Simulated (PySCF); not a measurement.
C4H8O2, SMILES C1COCCO1: 1,4-dioxane in its twist-boat form (D2, no centre of inversion).

Geometry optimised at ωB97X-D3(BJ)/def2-SVP. Only the twist-boat was computed; the real molecule mainly takes the lower-lying chair form.

Calculation: M06-2X/def2-TZVP run with PySCF.

The molecule is in vacuum.

Task: Estimate the frontier levels, gap, dipole moment and polarisability. (Estimate from the structure and the level; the computed values follow.)

Result: 
```yaml
highest_occupied_level: -8.69 eV
lowest_empty_level: 1.87 eV
orbital_gap: 10.56 eV
dipole_moment: 0.00 D
quadrupole, principal values (traceless, Buckingham form, about the centre of nuclear charge): -10.30, 1.41, 8.89 D·Å
mean_static_polarisability: 52.8 bohr³ (7.82 Å³)
polarisability_principal_values: 48.8, 49.7, 59.9 bohr³
```
